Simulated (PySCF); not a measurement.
Isomers of H6O2Si2. Gas-phase values, no solvent. One relaxed conformer stands for each flexible species; it need not be the lowest. Strings in code marks are SMILES.

Quantity: electronic energy of isomers of H6O2Si2 relative to `O[SiH2]O[SiH3]` (H–O–Si–O torsion -72°, O–Si–O–Si torsion -69°), in eV.

Case: `O[SiH2][SiH2]O`. Geometry of `O[SiH2][SiH2]O` (neutral, multiplicity 1, Å):

```xyz
10

O      1.7435    -1.4414     0.0834
Si     1.1174     0.0009     0.6010
Si    -1.1174    -0.0009    -0.1003
O     -1.7435     1.4414     0.4173
H      2.6625    -1.6262     0.2809
H      1.8630     1.1543     0.0174
H      1.2150     0.1313     2.0844
H     -1.2150    -0.1313    -1.5837
H     -1.8630    -1.1543     0.4832
H     -2.6625     1.6262     0.2198
```

Task: What is the computed electronic energy of isomers of H6O2Si2 relative to `O[SiH2]O[SiH3]` (H–O–Si–O torsion -72°, O–Si–O–Si torsion -69°) (B3LYP-D3(BJ)/def2-TZVP // PBE0-D4/def2-TZVP (PySCF))?

Result: 1.53 eV.
